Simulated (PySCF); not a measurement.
Isomers of C5H10Si2.

All values: PBE0/pcSseg-1 (PySCF) at GFN2-xTB geometries, gas phase, one conformer each.

**Question.** Rank by HOMO energy, highest first.
A. `[CH:1]#[C:2][SiH2:3][SiH:4]1[CH2:5][CH2:6][CH2:7]1` with C2–Si3–Si4–C5 -43°, Si3–Si4–C5–C6 125°, Si4–C5–C6–C7 -11°, C5–C6–C7–Si4 11°, Si3–Si4–C7–C6 -124°
B. `[SiH3:1][CH2:2][C:3]1=[CH:4][CH:5]=[CH:6][SiH2:7]1` with Si1–C2–C3–C4 -94°
C. `C=C1C=CC[Si@H]1[SiH3]`

**Answer.** B (-6.25 eV), C (-6.54 eV), A (-7.61 eV).

All values together:

```csv
SMILES,μ (D),HOMO (eV),LUMO (eV),lowest IAO charge (e),highest IAO charge (e),lowest Hirshfeld charge (e),highest Hirshfeld charge (e)
C#CC[C@@H]1C[SiH2][SiH2]1,0.58,-7.54,-0.01,-0.532 (C),+0.443 (Si),-0.164 (C),+0.245 (Si)
C=C1C=CC[Si@H]1[SiH3],0.61,-6.54,-0.81,-0.533 (C),+0.588 (Si),-0.161 (C),+0.276 (Si)
CC#CC1[SiH2]C[SiH2]1,0.56,-6.48,-0.19,-0.836 (C),+0.778 (Si),-0.257 (C),+0.357 (Si)
[SiH3]CC1=CC=C[SiH2]1,0.43,-6.25,-1.43,-0.525 (C),+0.730 (Si),-0.157 (C),+0.329 (Si)
C#C[SiH2][SiH]1CCC1,0.62,-7.61,-0.42,-0.525 (C),+0.580 (Si),-0.161 (C),+0.280 (Si)
```

Conformers: `[CH:1]#[C:2][CH2:3][C@@H:4]1[CH2:5][SiH2:6][SiH2:7]1` with C2–C3–C4–C5 61°, C3–C4–C5–Si6 -139°, C4–C5–Si6–Si7 11°, C5–Si6–Si7–C4 -9°, C3–C4–Si7–Si6 134°; `[SiH3:1][CH2:2][C:3]1=[CH:4][CH:5]=[CH:6][SiH2:7]1` with Si1–C2–C3–C4 -94°; `[CH:1]#[C:2][SiH2:3][SiH:4]1[CH2:5][CH2:6][CH2:7]1` with C2–Si3–Si4–C5 -43°, Si3–Si4–C5–C6 125°, Si4–C5–C6–C7 -11°, C5–C6–C7–Si4 11°, Si3–Si4–C7–C6 -124°.

Time and hardware: 5 timed runs behind this (PBE0/pcSseg-1 NMR shielding; inputs of 17 atoms) took 26 s to 1.9 min of wall time each (median 48 s), on one thread of Arm Neoverse V2 or Intel Xeon at 2.5 GHz (where recorded). Some hosts were shared, so the times are rough.
